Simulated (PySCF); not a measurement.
C$_{3}$H$_{5}$, charge +1, singlet, at a GFN2-xTB geometry (a state made from the parent by changing its charge); M06L/pcseg-1 run with PySCF.

PySCF was given this input:
```python
from pyscf import gto, scf, dft

mol = gto.M(
    atom='''
C     1.336129   -0.092152    0.221863
C     0.099879   -0.009143    0.014878
C    -1.262775    0.073359   -0.214532
H     1.854680   -1.016558    0.466143
H     2.036229    0.737933    0.185093
H    -1.530361    1.143100   -0.232906
H    -1.560382   -0.358419   -1.174212
H    -1.839570   -0.338437    0.622630
''',
    basis='pcseg-1',
    charge=1,
    spin=0,
    verbose=4,
)

mf = dft.RKS(mol)
mf.xc = 'm06l'
mf.grids.radi_method = dft.radi.gauss_chebyshev
mf.kernel()
```

Output, abridged:

```
PySCF version 2.14.0

[INPUT] verbose = 4
[INPUT] num. atoms = 8
[INPUT] num. electrons = 22
[INPUT] charge = 1
[INPUT] spin (= nelec alpha-beta = 2S) = 0
[INPUT] symmetry False subgroup None
[INPUT] Mole.unit = angstrom
[INPUT] Symbol           X                Y                Z      unit          X                Y                Z       unit  Magmom
[INPUT]  1 C      1.336129000000  -0.092152000000   0.221863000000 AA    2.524917877089  -0.174142041831   0.419260307174 Bohr   0.0
[INPUT]  2 C      0.099879000000  -0.009143000000   0.014878000000 AA    0.188743955595  -0.017277765957   0.028115345281 Bohr   0.0
[INPUT]  3 C     -1.262775000000   0.073359000000  -0.214532000000 AA   -2.386298906948   0.138628418772  -0.405406724955 Bohr   0.0
[INPUT]  4 H      1.854680000000  -1.016558000000   0.466143000000 AA    3.504837248708  -1.921016209736   0.880882604883 Bohr   0.0
[INPUT]  5 H      2.036229000000   0.737933000000   0.185093000000 AA    3.847915136897   1.394491268279   0.349775077574 Bohr   0.0
[INPUT]  6 H     -1.530361000000   1.143100000000  -0.232906000000 AA   -2.891963161716   2.160145932990  -0.440128552768 Bohr   0.0
[INPUT]  7 H     -1.560382000000  -0.358419000000  -1.174212000000 AA   -2.948694629701  -0.677313747840  -2.218939092178 Bohr   0.0
[INPUT]  8 H     -1.839570000000  -0.338437000000   0.622630000000 AA   -3.476283486966  -0.639553240419   1.176600176938 Bohr   0.0

nuclear repulsion = 65.2351545997981
number of shells = 19
number of NR pGTOs = 110
number of NR cGTOs = 67
basis = pcseg-1
ecp = {}

******** <class 'pyscf.dft.rks.RKS'> ********
method = RKS
initial guess = minao
damping factor = 0
level_shift factor = 0
DIIS = <class 'pyscf.scf.diis.CDIIS'>
diis_start_cycle = 1
diis_space = 8
diis_damp = 0
SCF conv_tol = 1e-09
SCF conv_tol_grad = None
SCF max_cycles = 50
direct_scf = True
direct_scf_tol = 1e-13
XC library pyscf.dft.libxc version 7.1.2
    S. Lehtola, C. Steigemann, M. J. T. Oliveira, and M. A. L. Marques,  SoftwareX 7, 1–5 (2018)
XC functionals = m06l
    Y. Zhao and D. G. Truhlar,  J. Chem. Phys. 125, 194101 (2006)
    Y. Zhao and D. G. Truhlar,  J. Chem. Phys. 125, 194101 (2006)
    Y. Zhao and D. G. Truhlar,  Theor. Chem. Acc. 120, 215 (2008)
radial grids: Gauss-Chebyshev [JCP 108, 3226 (1998); DOI:10.1063/1.475719) radial grids
becke partition: Becke, JCP 88, 2547 (1988); DOI:10.1063/1.454033
pruning grids: <function nwchem_prune>
grids dens level: 3
symmetrized grids: False
atomic radii adjust function: <function treutler_atomic_radii_adjust>
small_rho_cutoff = 0
Set gradient conv threshold to 3.16228e-05
Initial guess from minao.
tot grids = 89024
init E= -117.392183482997
  HOMO = -0.332210556131562  LUMO = -0.17321651241578  gap/eV = 4.32645
cycle= 1 E= -116.876130915808  delta_E= 0.516  |g|= 0.346  |ddm|= 2.98
  HOMO = -0.52134500915261  LUMO = -0.410773826270109  gap/eV = 3.00880
cycle= 2 E= -116.792676266673  delta_E= 0.0835  |g|= 0.66  |ddm|= 0.958
  HOMO = -0.513085733643214  LUMO = -0.376478999369651  gap/eV = 3.71726
cycle= 3 E= -116.901575079898  delta_E= -0.109  |g|= 0.121  |ddm|= 0.565
  HOMO = -0.519891460107175  LUMO = -0.384578364763617  gap/eV = 3.68206
cycle= 4 E= -116.905921785474  delta_E= -0.00435  |g|= 0.0285  |ddm|= 0.137
  HOMO = -0.519742498486354  LUMO = -0.383282357924677  gap/eV = 3.71327
cycle= 5 E= -116.906120110063  delta_E= -0.000198  |g|= 0.0107  |ddm|= 0.0346
  HOMO = -0.517824296260908  LUMO = -0.381864957826836  gap/eV = 3.69964
cycle= 6 E= -116.906151222471  delta_E= -3.11e-05  |g|= 0.00201  |ddm|= 0.0108
  HOMO = -0.518142139183418  LUMO = -0.382154489637924  gap/eV = 3.70041
cycle= 7 E= -116.906152512509  delta_E= -1.29e-06  |g|= 0.00038  |ddm|= 0.00268
  HOMO = -0.518129816601926  LUMO = -0.382134668188193  gap/eV = 3.70062
cycle= 8 E= -116.906152571685  delta_E= -5.92e-08  |g|= 4.51e-05  |ddm|= 0.000665
  HOMO = -0.518129386393946  LUMO = -0.382131635843458  gap/eV = 3.70069
cycle= 9 E= -116.90615257259  delta_E= -9.04e-10  |g|= 8.91e-06  |ddm|= 8.83e-05
  HOMO = -0.518129127992007  LUMO = -0.382131942089254  gap/eV = 3.70067
Extra cycle  E= -116.906152572578  delta_E= 1.17e-11  |g|= 1.1e-05  |ddm|= 2.32e-05
converged SCF energy = -116.906152572578
```
